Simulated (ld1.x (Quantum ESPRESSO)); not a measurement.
# bismuth: ultrasoft pseudisation with LDA (PZ), fully relativistic reference atom.

The input file (ld1.x (Quantum ESPRESSO) 7.5):

```
&input
   title='Bi', zed=83., rel=2, dft='PZ', iswitch=3,
   config='[Xe] 4f14 5d10 5f-2 6s2 6p1', rel_dist='average',
   nld=7, rlderiv=2.90, eminld=-5.0, emaxld=5.0, deld=0.02
 /
 &inputp
   pseudotype=3, tm=.true., lloc=-1, rcloc=1.30,
   nlcc=.true., new_core_ps=.true., rcore=1.30,
   file_pseudopw='Bi.UPF', file_wfcaegen='ae.wfc', file_wfcncgen='nc.wfc', file_beta='beta', file_chi='chi', file_wfcusgen='us.wfc'
 /
8
6S  1  0   2.00   0.00  1.50  1.95  0.0
6S  1  0   0.00   1.60  1.50  1.95  0.0
6P  2  1   1.00   0.00  2.15  2.65  0.0
6P  2  1   0.00  -0.60  2.15  2.65  0.0
5D  3  2  10.00   0.00  1.50  1.60  0.0
5D  3  2   0.00  -0.15  1.50  1.60  0.0
5F  4  3  -2.00   0.25  1.95  2.25  0.0
5F  4  3  -2.00   1.95  1.95  2.25  0.0
 &test
   configts(1)='5d10 6s2 6p1'
 /
```

Command:

```bash
ld1.x < Bi.in > Bi.out
```

The program printed (shortened: banner, matrices, multipoles, cross overlaps and the repeated all-electron block are left out):

```
Program LD1 v.7.5
     --------------------------- All-electron run ----------------------------

     Bi
     dirac relativistic calculation

     atomic number is 83.00
     dft =PZ   lsd =0 sic =0 latt =0  beta=0.20 tr2=1.0E-14
     Exchange-correlation= PZ
                           (   1   1   0   0   0   0   0)
     mesh =1283 r(mesh) = 100.09897 a.u. xmin = -7.00 dx = 0.01250
     1 Ry =  13.60569312 eV, c = 137.03599908

     n l j   nl                  e(Ry)          e(Ha)          e(eV)
     Spin orbit split results
     1 0 0.5 1S 1( 2.00)     -6649.4162     -3324.7081    -90469.9165
     2 0 0.5 2S 1( 2.00)     -1194.8068      -597.4034    -16256.1741
     2 1 0.5 2P 1( 2.00)     -1148.1971      -574.0985    -15622.0172
     2 1 1.5 2P 1( 4.00)      -977.8444      -488.9222    -13304.2509
     3 0 0.5 3S 1( 2.00)      -289.3304      -144.6652     -3936.5403
     3 1 0.5 3P 1( 2.00)      -268.2512      -134.1256     -3649.7432
     3 1 1.5 3P 1( 4.00)      -230.1157      -115.0578     -3130.8830
     4 0 0.5 4S 1( 2.00)       -67.3478       -33.6739      -916.3132
     4 1 0.5 4P 1( 2.00)       -58.1891       -29.0945      -791.7026
     4 1 1.5 4P 1( 4.00)       -48.7717       -24.3858      -663.5724
     3 2 1.5 3D 1( 4.00)      -195.5100       -97.7550     -2660.0489
     3 2 2.5 3D 1( 6.00)      -187.4207       -93.7104     -2549.9889
     5 0 0.5 5S 1( 2.00)       -12.8762        -6.4381      -175.1892
     5 1 0.5 5P 1( 2.00)        -9.6893        -4.8446      -131.8290
     5 1 1.5 5P 1( 4.00)        -7.8578        -3.9289      -106.9115
     4 2 1.5 4D 1( 4.00)       -33.8606       -16.9303      -460.6963
     4 2 2.5 4D 1( 6.00)       -32.1031       -16.0515      -436.7845
     4 3 2.5 4F 1( 6.00)       -12.7290        -6.3645      -173.1875
     4 3 3.5 4F 1( 8.00)       -12.3252        -6.1626      -167.6922
     5 2 1.5 5D 1( 4.00)        -3.4158        -1.7079       -46.4738
     5 2 2.5 5D 1( 6.00)        -3.1918        -1.5959       -43.4268
     6 0 0.5 6S 1( 2.00)        -2.2835        -1.1418       -31.0692
     6 1 0.5 6P 1( 0.33)        -1.5865        -0.7933       -21.5856
     6 1 1.5 6P 1( 0.67)        -1.3828        -0.6914       -18.8140
     Averaged results
     1 0     1S 1( 2.00)     -6649.4162     -3324.7081    -90469.9165
     2 0     2S 1( 2.00)     -1194.8068      -597.4034    -16256.1741
     2 1     2P 1( 6.00)     -1034.6286      -517.3143    -14076.8397
     3 0     3S 1( 2.00)      -289.3304      -144.6652     -3936.5403
     3 1     3P 1( 6.00)      -242.8275      -121.4137     -3303.8364
     4 0     4S 1( 2.00)       -67.3478       -33.6739      -916.3132
     4 1     4P 1( 6.00)       -51.9108       -25.9554      -706.2825
     3 2     3D 1(10.00)      -190.6564       -95.3282     -2594.0129
     5 0     5S 1( 2.00)       -12.8762        -6.4381      -175.1892
     5 1     5P 1( 6.00)        -8.4683        -4.2342      -115.2173
     4 2     4D 1(10.00)       -32.8061       -16.4030      -446.3492
     4 3     4F 1(14.00)       -12.4983        -6.2491      -170.0474
     5 2     5D 1(10.00)        -3.2814        -1.6407       -44.6456
     5 3     5F 1( 0.00)        -1.3049        -0.6524       -17.7539
     6 0     6S 1( 2.00)        -2.2835        -1.1418       -31.0692
     6 1     6P 1( 1.00)        -1.4507        -0.7254       -19.7379

     final scf error:  4.0E-15 reached in  27 iterations

     Etot =  -43138.108752 Ry,  -21569.054376 Ha, -586923.869580 eV

     Ekin =   50451.747035 Ry,   25225.873517 Ha,  686430.987674 eV
     Encl = -109305.402465 Ry,  -54652.701232 Ha,-1487175.762618 eV
     Eh   =   16488.510686 Ry,    8244.255343 Ha,  224337.616443 eV
     Exc  =    -772.964007 Ry,    -386.482004 Ha,  -10516.711079 eV

     normalization and overlap integrals

     s(1S/1S) =  1.000000  <r> =   0.0158  <r2> =    0.0003  r(max) =   0.0096
     s(2S/2S) =  1.000000  <r> =   0.0658  <r2> =    0.0052  r(max) =   0.0561
     s(2P/2P) =  1.000000  <r> =   0.0539  <r2> =    0.0036  r(max) =   0.0415
     s(2P/2P) =  1.000000  <r> =   0.0629  <r2> =    0.0048  r(max) =   0.0489
     s(3S/3S) =  1.000000  <r> =   0.1711  <r2> =    0.0336  r(max) =   0.1582
     s(3P/3P) =  1.000000  <r> =   0.1616  <r2> =    0.0305  r(max) =   0.1486
     s(3P/3P) =  1.000000  <r> =   0.1781  <r2> =    0.0368  r(max) =   0.1643
     s(4S/4S) =  1.000000  <r> =   0.3771  <r2> =    0.1607  r(max) =   0.3565
     s(4P/4P) =  1.000000  <r> =   0.3779  <r2> =    0.1627  r(max) =   0.3521
     s(4P/4P) =  1.000000  <r> =   0.4128  <r2> =    0.1937  r(max) =   0.3843
     s(3D/3D) =  1.000000  <r> =   0.1545  <r2> =    0.0280  r(max) =   0.1279
     s(3D/3D) =  1.000000  <r> =   0.1595  <r2> =    0.0297  r(max) =   0.1312
     s(5S/5S) =  1.000000  <r> =   0.8307  <r2> =    0.7734  r(max) =   0.7739
     s(5P/5P) =  1.000000  <r> =   0.8841  <r2> =    0.8811  r(max) =   0.8034
     s(5P/5P) =  1.000000  <r> =   0.9744  <r2> =    1.0707  r(max) =   0.8879
     s(4D/4D) =  1.000000  <r> =   0.4163  <r2> =    0.2002  r(max) =   0.3748
     s(4D/4D) =  1.000000  <r> =   0.4274  <r2> =    0.2108  r(max) =   0.3843
     s(4F/4F) =  1.000000  <r> =   0.4381  <r2> =    0.2292  r(max) =   0.3391
     s(4F/4F) =  1.000000  <r> =   0.4442  <r2> =    0.2356  r(max) =   0.3434
     s(5D/5D) =  1.000000  <r> =   1.2039  <r2> =    1.6726  r(max) =   1.0188
     s(5D/5D) =  1.000000  <r> =   1.2460  <r2> =    1.7934  r(max) =   1.0446
     s(6S/6S) =  1.000000  <r> =   2.0664  <r2> =    4.7854  r(max) =   1.8334
     s(6P/6P) =  1.000000  <r> =   2.4211  <r2> =    6.6003  r(max) =   2.1036
     s(6P/6P) =  1.000000  <r> =   2.6781  <r2> =    8.0591  r(max) =   2.3541

     ------------------------ End of All-electron run ------------------------

     --------------------- Generating US pseudopotential ---------------------

      Generating local potential from pseudized AE potential:
      Matching radius rcloc =   1.3000

      Local pseudo, rcloc= 1.292 Estimated cut-off energy=    14.63 Ry

      Computing core charge for nlcc:

       r > 1.31 : true rho core
      Core charge pseudized with two Bessel functions
      Integrated core pseudo-charge :  13.56

     Fully relativistic calculation: |psi|^2

     Wfc 6S LC norm =  0.99986938 SC norm =  0.00012953 missing  0.00000109

     Wfc 6P LC norm =  0.99990673 SC norm =  0.00009279 missing  0.00000048

     Wfc 6P LC norm =  0.99992329 SC norm =  0.00007295 missing  0.00000377

     Wfc 5D LC norm =  0.99963252 SC norm =  0.00036747 missing  0.00000001

     Wfc 5D LC norm =  0.99965569 SC norm =  0.00034420 missing  0.00000011

      Wfc   6S  rcut= 1.501  Using Troullier-Martins method
      Wfc-us  6S rcutus= 1.927  Estimated cut-off energy=    12.25 Ry

      Wfc   6S  rcut= 1.501  Using Troullier-Martins method
      Wfc-us  6S rcutus= 1.927  Estimated cut-off energy=    19.44 Ry

      Wfc   6P  rcut= 2.130  Using Troullier-Martins method
      Wfc-us  6P rcutus= 2.668  Estimated cut-off energy=    11.16 Ry

      Wfc   6P  rcut= 2.130  Using Troullier-Martins method
      Wfc-us  6P rcutus= 2.668  Estimated cut-off energy=    10.88 Ry

      Wfc   6P  rcut= 2.130  Using Troullier-Martins method
      Wfc-us  6P rcutus= 2.668  Estimated cut-off energy=    14.62 Ry

      Wfc   6P  rcut= 2.130  Using Troullier-Martins method
      Wfc-us  6P rcutus= 2.668  Estimated cut-off energy=    12.70 Ry

      Wfc   5D  rcut= 1.501  Using Troullier-Martins method
      Wfc-us  5D rcutus= 1.618  Estimated cut-off energy=    45.39 Ry

      Wfc   5D  rcut= 1.501  Using Troullier-Martins method
      Wfc-us  5D rcutus= 1.618  Estimated cut-off energy=    45.16 Ry

      Wfc   5D  rcut= 1.501  Using Troullier-Martins method
      Wfc-us  5D rcutus= 1.618  Estimated cut-off energy=    75.02 Ry
     Message from routine find_coeff:
     giving up minimization, the error is still 0.4102E+03

      Wfc   5D  rcut= 1.501  Using Troullier-Martins method
      Wfc-us  5D rcutus= 1.618  Estimated cut-off energy=    72.16 Ry

      Wfc   5F  rcut= 1.927  Using Troullier-Martins method
      Wfc-us  5F rcutus= 2.239  Estimated cut-off energy=    30.50 Ry

      Wfc   5F  rcut= 1.927  Using Troullier-Martins method
      Wfc-us  5F rcutus= 2.239  Estimated cut-off energy=    30.46 Ry

      Wfc   5F  rcut= 1.927  Using Troullier-Martins method
      Wfc-us  5F rcutus= 2.239  Estimated cut-off energy=    39.70 Ry

      Wfc   5F  rcut= 1.927  Using Troullier-Martins method
      Wfc-us  5F rcutus= 2.239  Estimated cut-off energy=    39.18 Ry

     ------------------- End of pseudopotential generation -------------------

     Computing logarithmic derivative in   2.89339
     Computing logarithmic derivative in   2.89339
     Computing the partial wave expansion
     R is outside the sphere for l=    0 j= 0.50
     R is outside the sphere for l=    0 j= 0.50
     R is outside the sphere for l=    1 j= 0.50
     R is outside the sphere for l=    1 j= 0.50
     R is outside the sphere for l=    1 j= 1.50
     R is outside the sphere for l=    1 j= 1.50
     R is outside the sphere for l=    2 j= 1.50
     R is outside the sphere for l=    2 j= 1.50
     R is outside the sphere for l=    2 j= 2.50
     R is outside the sphere for l=    2 j= 2.50
     R is outside the sphere for l=    3 j= 2.50
     R is outside the sphere for l=    3 j= 2.50
     R is outside the sphere for l=    3 j= 3.50
     R is outside the sphere for l=    3 j= 3.50

     ---------------------- Testing the pseudopotential ----------------------

     Bi
     dirac relativistic calculation

     atomic number is 83.00   valence charge is 15.00
     dft =PZ   lsd =0 sic =0 latt =0  beta=0.20 tr2=1.0E-14
     mesh =1283 r(mesh) = 100.09897 xmin = -7.00 dx = 0.01250

     n l  j  nl             e AE (Ry)       e PS (Ry)    De AE-PS (Ry)
     3 2 1.5 5D   1( 4.00)       -3.41576       -3.41576       -0.00000
     3 2 2.5 5D   1( 6.00)       -3.19181       -3.19182        0.00001
     1 0 0.5 6S   1( 2.00)       -2.28355       -2.28355        0.00001
     2 1 0.5 6P   1( 0.33)       -1.58651       -1.58651        0.00000
     2 1 1.5 6P   1( 0.67)       -1.38281       -1.38281        0.00000

     eps = 8.1E-15  iter =  3

     Etot =  -43138.108752 Ry,  -21569.054376 Ha, -586923.869580 eV
     Etotps =  -169.241965 Ry,     -84.620982 Ha,   -2302.654233 eV

     Ekin =      64.863905 Ry,      32.431952 Ha,     882.518381 eV
     Encl =    -317.497586 Ry,    -158.748793 Ha,   -4319.774718 eV
     Ehrt =     105.392066 Ry,      52.696033 Ha,    1433.932109 eV
     Ecxc =     -48.976800 Ry,     -24.488400 Ha,    -666.363316 eV
     (Ecc =     -27.606739 Ry,     -13.803369 Ha,    -375.608813 eV)
     Epseu=      26.976451 Ry,      13.488225 Ha,     367.033312 eV

     ---------------------- End of pseudopotential test ----------------------
```

Note: ghost states, extra bound levels that the all-electron valence spectrum of the same l lacks: s at -282.8 eV, p3/2 at -184.7 eV, p1/2 at -144.3 eV (d3/2, d5/2 not tested). A true bound ghost makes a file unfit for plane-wave use. Its overlap operator is not positive definite in a basis up to 400 Ry (lowest eigenvalue d3/2 -0.34, d5/2 -1.23), so the file is unfit for use: the generalised eigenproblem breaks down once the basis is large enough, and its test numbers describe a broken file.

Generation and configuration tests took about 3.2 s on one core of a shared server CPU.
